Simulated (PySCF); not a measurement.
Compound: C4H5F3O2S.
Bonds: C1–C2 (double), C2–C3, C3–F4, C3–F5, C3–F6, C2–S7, S7–C8, S7–O9 (double), S7–O10 (double). Hydrogens: H11, H12 on C1; H13, H14, H15 on C8.

The same species was optimised twice, with GFN2-xTB and with PBE0-D3(BJ)/def2-SVP (PySCF), and the same property calculations (PySCF, gas phase) were run on both structures.

```json
{"coordinate": "S7–C8 (Å)", "GFN2-xTB": "1.808", "PBE0-D3(BJ)/def2-SVP": "1.780", "change": "-0.028"}
{"coordinate": "S7=O9 (Å)", "GFN2-xTB": "1.429", "PBE0-D3(BJ)/def2-SVP": "1.456", "change": "+0.027"}
{"coordinate": "S7=O10 (Å)", "GFN2-xTB": "1.433", "PBE0-D3(BJ)/def2-SVP": "1.459", "change": "+0.026"}
{"coordinate": "C2–S7 (Å)", "GFN2-xTB": "1.824", "PBE0-D3(BJ)/def2-SVP": "1.801", "change": "-0.023"}
{"coordinate": "C1=C2 (Å)", "GFN2-xTB": "1.317", "PBE0-D3(BJ)/def2-SVP": "1.330", "change": "+0.013"}
{"coordinate": "C2–C3 (Å)", "GFN2-xTB": "1.494", "PBE0-D3(BJ)/def2-SVP": "1.505", "change": "+0.011"}
{"coordinate": "C3–F4 (Å)", "GFN2-xTB": "1.346", "PBE0-D3(BJ)/def2-SVP": "1.334", "change": "-0.012"}
{"coordinate": "C3–F6 (Å)", "GFN2-xTB": "1.333", "PBE0-D3(BJ)/def2-SVP": "1.324", "change": "-0.009"}
{"coordinate": "C3–F5 (Å)", "GFN2-xTB": "1.343", "PBE0-D3(BJ)/def2-SVP": "1.341", "change": "-0.002"}
{"coordinate": "C3–C2–S7 (°)", "GFN2-xTB": "114.8", "PBE0-D3(BJ)/def2-SVP": "118.5", "change": "+3.7"}
{"coordinate": "C1–C2–S7 (°)", "GFN2-xTB": "120.4", "PBE0-D3(BJ)/def2-SVP": "117.8", "change": "-2.6"}
{"coordinate": "O9–S7–O10 (°)", "GFN2-xTB": "119.0", "PBE0-D3(BJ)/def2-SVP": "121.5", "change": "+2.5"}
{"coordinate": "C8–S7–O9 (°)", "GFN2-xTB": "109.9", "PBE0-D3(BJ)/def2-SVP": "108.2", "change": "-1.7"}
{"coordinate": "C2–C3–F4 (°)", "GFN2-xTB": "112.4", "PBE0-D3(BJ)/def2-SVP": "110.8", "change": "-1.6"}
{"coordinate": "F4–C3–F6 (°)", "GFN2-xTB": "106.5", "PBE0-D3(BJ)/def2-SVP": "107.9", "change": "+1.4"}
{"coordinate": "F4–C3–F5 (°)", "GFN2-xTB": "105.9", "PBE0-D3(BJ)/def2-SVP": "107.3", "change": "+1.4"}
{"coordinate": "C8–S7–O10 (°)", "GFN2-xTB": "108.6", "PBE0-D3(BJ)/def2-SVP": "107.5", "change": "-1.1"}
{"coordinate": "C1–C2–C3–F4 (°)", "GFN2-xTB": "-22", "PBE0-D3(BJ)/def2-SVP": "-12", "change": "+10"}
{"coordinate": "C1–C2–S7–C8 (°)", "GFN2-xTB": "104", "PBE0-D3(BJ)/def2-SVP": "113", "change": "+9"}
```

Rotational constants: A = 1937, B = 909.9, C = 829.1 MHz (GFN2-xTB) against A = 1942, B = 904.2, C = 818.0 MHz (PBE0-D3(BJ)/def2-SVP). Point groups within 0.08 Å: C1 and C1.

On the GFN2-xTB structure: HOMO (eV) -8.84 [PBE0/pcSseg-1]; LUMO (eV) -1.88 [PBE0/pcSseg-1]; dipole (D) 4.26 [PBE0/pcSseg-1]; GIAO shielding of C1 (ppm) 48.1 [PBE0/pcSseg-1]; GIAO shielding of C2 (ppm) 32.5 [PBE0/pcSseg-1]; GIAO shielding of C3 (ppm) 56.6 [PBE0/pcSseg-1]; GIAO shielding of F4/F5/F6 (mean) (ppm) 247.3 [PBE0/pcSseg-1]; GIAO shielding of S7 (ppm) 218.3 [PBE0/pcSseg-1]; GIAO shielding of C8 (ppm) 136.7 [PBE0/pcSseg-1]; GIAO shielding of O9/O10 (mean) (ppm) 123.9 [PBE0/pcSseg-1].

What do these properties become on the PBE0-D3(BJ)/def2-SVP structure?

| property | level | on GFN2-xTB | on PBE0-D3(BJ)/def2-SVP | change |
| --- | --- | --- | --- | --- |
| HOMO (eV) | PBE0/pcSseg-1 | -8.84 | -8.77 | +0.07 |
| LUMO (eV) | PBE0/pcSseg-1 | -1.88 | -1.85 | +0.03 |
| dipole (D) | PBE0/pcSseg-1 | 4.26 | 3.91 | -0.35 |
| energy, GFN2-xTB geometry as zero (kcal/mol) | PBE0/pcSseg-1 | 0.0 | -3.0 | -3.0 |
| GIAO shielding of C1 (ppm) | PBE0/pcSseg-1 | 48.1 | 42.7 | -5.4 |
| GIAO shielding of C2 (ppm) | PBE0/pcSseg-1 | 32.5 | 33.0 | +0.5 |
| GIAO shielding of C3 (ppm) | PBE0/pcSseg-1 | 56.6 | 58.5 | +1.9 |
| GIAO shielding of F4/F5/F6 (mean) (ppm) | PBE0/pcSseg-1 | 247.3 | 253.3 | +6.0 |
| GIAO shielding of S7 (ppm) | PBE0/pcSseg-1 | 218.3 | 209.9 | -8.4 |
| GIAO shielding of C8 (ppm) | PBE0/pcSseg-1 | 136.7 | 136.9 | +0.2 |
| GIAO shielding of O9/O10 (mean) (ppm) | PBE0/pcSseg-1 | 123.9 | 113.4 | -10.5 |

The heavy atoms differ by 0.170 Å rms after alignment. Among bonds between heavy atoms S7–C8 and S7=O9 change most and about equally (-0.028 to +0.027 Å). Changes are differences of the printed values. Neither structure is proved a minimum here.

The values belong to the conformer `[CH2:1]=[C:2]([C:3]([F:4])([F:5])[F:6])[S:7]([CH3:8])(=[O:9])=[O:10]`: C1–C2–C3–F4 -12°, C1–C2–S7–C8 113°.

Wall-clock times with 15 atoms in the input: PBE0/pcSseg-1 NMR shielding (2 runs), 26 to 33 s each; PBE0-D3(BJ)/def2-SVP geometry optimisation, 2.9 min. They ran on one thread (processor not recorded). This isn't a like-for-like benchmark.
